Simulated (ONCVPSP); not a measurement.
# N (Z = 7) ONCV: all-electron and pseudo phase curves

nitrogen, optimised norm-conserving Vanderbilt (ONCV), made with ONCVPSP 4.0.1 (PBEsol, scalar-relativistic). Core [He], reference 2s2 2p3. Waves: 2s: rc 0.95 bohr, ncon 5, nbas 8, qcut 8.2 1/bohr, 2 projectors, debl 1.2 Ha; 2p: rc 1.85 bohr, ncon 4, nbas 7, qcut 8.5 1/bohr, 2 projectors, debl 0.9 Ha; d scattering state at 0.16 Ha: rc 1.55 bohr, ncon 5, nbas 9, qcut 5.8 1/bohr, 2 projectors, debl 1.5 Ha. Local part: polynomial inside 0.70 bohr (lpopt 2, dvloc0 0 Ha). Core correction: none.

The phase is arctan(r·R′/R) of the radial function R(r), unwrapped; energies in Ha, scanned from -2 to 5 Ha. A pole is an energy at which the radial function vanishes at the test radius. The pseudo phase is shifted by a multiple of π to meet the all-electron one at the reference energy, and phase errors are pseudo minus all-electron; the curves can meet again beyond the range given. Levels narrower than the energy grid can be missing from the lists of poles.

```
channel  radius (bohr)  reference energy (Ha)  poles, all-electron  poles, pseudo  unbroken range about the reference energy with phases within 0.05 rad  phase error 1 Ha above the reference energy (rad)
      s           0.96                  -0.68                 none           none                                                        the whole range                                             +0.000
      p           1.88                  -0.26           0.21, 4.66     0.21, 4.68                                                        the whole range                                             +0.000
      d           1.57                   0.16                 4.41           4.40                                                        the whole range                                             +0.000
```

Phases in the s channel:

```tsv
E (Ha)	all-electron	pseudo
-1.98	-0.043	-0.043
-1.80	-0.143	-0.143
-1.62	-0.244	-0.244
-1.44	-0.344	-0.344
-1.26	-0.440	-0.440
-1.08	-0.531	-0.531
-0.90	-0.617	-0.617
-0.72	-0.696	-0.696
-0.54	-0.768	-0.768
-0.36	-0.835	-0.835
-0.18	-0.895	-0.895
0.00	-0.950	-0.950
0.18	-1.000	-1.000
0.36	-1.045	-1.045
0.54	-1.086	-1.086
0.72	-1.123	-1.123
0.90	-1.157	-1.157
1.08	-1.189	-1.189
1.26	-1.218	-1.218
1.44	-1.244	-1.244
1.62	-1.268	-1.269
1.80	-1.291	-1.291
1.98	-1.312	-1.312
2.16	-1.332	-1.332
2.34	-1.350	-1.351
2.52	-1.368	-1.368
2.70	-1.384	-1.384
2.88	-1.399	-1.399
3.06	-1.414	-1.414
3.24	-1.427	-1.428
3.42	-1.440	-1.441
3.60	-1.453	-1.453
3.78	-1.465	-1.465
3.96	-1.476	-1.477
4.14	-1.487	-1.488
4.32	-1.498	-1.499
4.50	-1.508	-1.509
4.68	-1.518	-1.519
4.86	-1.527	-1.529
```

Cost: the ONCVPSP run behind this took 2.8 s on one thread (processor not recorded).
